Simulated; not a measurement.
Species: W LIII. Configuration: [Ar] 3d3.5 4f0.5 (fractional occupations, a model configuration).

Method: Dirac Kohn-Sham, LDA (Slater exchange, Perdew-Wang correlation), spin-unpolarised, spherical densities, point nucleus; open shells fill j = l - 1/2 first; computed with a radial shooting solver on a logarithmic mesh with Libxc functionals.

Energy parts (hartree):
part                       energy
total                 -13659.3174
kinetic                15667.0200
electron-nucleus      -31067.8249
Hartree                 1932.0923
exchange-correlation    -190.6048

Orbitals (lengths in bohr, moments of r in powers of bohr; r(90%) holds 90 % of the orbital's charge):
orbital  occ.  eigenvalue (hartree)      <r>  r(90%)  small-component weight
1s1/2       2             -2673.598  0.01835  0.0334                7.78e-02
2s1/2       2             -561.8824  0.07652   0.119                1.78e-02
2p1/2       2             -543.7443  0.06328   0.105                1.79e-02
2p3/2       4             -493.5144  0.07108   0.115                1.62e-02
3s1/2       2             -209.8032   0.1907   0.279                6.54e-03
3p1/2       2             -202.5271   0.1798   0.269                6.47e-03
3p3/2       4             -190.1762   0.1923   0.286                6.02e-03
3d3/2     3.5             -179.2345   0.1657   0.254                5.85e-03
3d5/2       0             -176.4038   0.1696   0.259                5.73e-03
4f5/2     0.5             -89.64465   0.3194   0.466                2.64e-03
4f7/2       0             -89.26711   0.3217   0.469                2.63e-03

The highest occupied level is 4f5/2 at -2439.4 eV. The configuration is held as typed, so some empty levels lie below it. The density falls to 0.001 e/bohr^3 at r = 0.78 bohr. Summed over all electrons, <r^2> = 0.5474 bohr^2, which gives a Langevin (diamagnetic) susceptibility term of -0.434 x 10^-6 cm^3/mol.

Time and hardware: the calculation behind this took 0.08 s (wall time) on one thread (processor not recorded).
